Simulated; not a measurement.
`CNBC=S` + NH₃ → `CNBN` + `C=S`  (ligand exchange at a B–C bond)

Computed with an electronic-structure code on PBE0-D4/def2-TZVP structures; ΔE is electronic, products minus reactants. CBS: MP2 limit from def2 TZ/QZ plus the TZ coupled-cluster correction, frozen cores. This one scheme is used for every species. Functionals use def2-TZVPP. B3LYP here is the variant with VWN-RPA as its local correlation; programs differ in this. One conformer a species, not always the lowest.

Task: Is it downhill or uphill in electronic energy at CCSD(T)/CBS, and by how much? (Best estimate.)

Result: the program gave: Downhill: ΔE = -67.2 kJ/mol.

Task: What do these levels give: PBE-D4, r2SCAN-D4, ωB97X-V, ωB97M-V, B2PLYP, PBE0, B3LYP, SCS-MP2/def2-TZVPP, CCSD/def2-TZVPP, HF/def2-QZVPP, HF/CBS(def2), CCSD/CBS(def2)? (Best estimate.)

Result: the program gave: PBE-D4 -63.8, r2SCAN-D4 -68.6, ωB97X-V -72.3, ωB97M-V -72.5, B2PLYP -73.7, PBE0 -72.1, B3LYP -76.7, SCS-MP2/def2-TZVPP -71.0, CCSD/def2-TZVPP -72.4, HF/def2-QZVPP -86.1, HF/CBS(def2) -86.2, CCSD/CBS(def2) -70.7 kJ/mol.

Largest T1 diagnostic among the species: 0.016.

From PBE to PBE0 (25 % exact exchange), in def2-TZVPP and without D4, ΔE moves by −3.9 kJ/mol. In def2-TZVPP, CCSD(T) changes the Hartree–Fock value by +16.9 kJ/mol (the triples alone add +3.4 kJ/mol) and MP2 changes it by +17.4 kJ/mol. The D4 term adds +7.1 kJ/mol with B3LYP and +4.0 kJ/mol with PBE0; it sums over pairs of atoms, weighted by their polarisabilities, and B3LYP, whose exchange is more repulsive, gets the larger term.

Wall-clock times of runs on species here (4 to 11 atoms): PBE0-D4/def2-TZVPP single point (4 runs), 0.46 to 3.3 s each; r2SCAN-D4/def2-TZVPP single point (4 runs), 1.4 to 6.5 s each; PBE0-D4/def2-TZVP relaxation (4 runs), 2.4 s to 2.7 min each; CCSD(T)/def2-TZVPP single point (4 runs), 1.6 s to 2.1 min each. They ran on 2 to 4 threads of AMD EPYC 7R13 or Arm Neoverse V1. The hosts were shared, so the times are rough. The program was a development build.
